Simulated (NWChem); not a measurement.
```tsv
	SMILES	formula	geometry optimised at
A	[CH3][In]([NH2])[Cl]	CH5ClInN	PBE0/def2-SVP
B	[F][Al]([CH3])[F]	CH3AlF2	PBE0/def2-SVP
C	[CH3][Al]([F])[Br]	CH3AlBrF	PBE0/def2-SVP
D	[CH3][AlH][F]	CH4AlF	PBE0/def2-SVP
```

Task: Rank by static isotropic polarisability, lowest first, as NWChem gives it at CAM-B3LYP/def2-SVPD; def2 core potentials past Kr. Flexible species stand in one conformer each, which need not be the lowest.

Result: B (35.0 bohr³), D (38.9 bohr³), C (57.2 bohr³), A (71.8 bohr³)
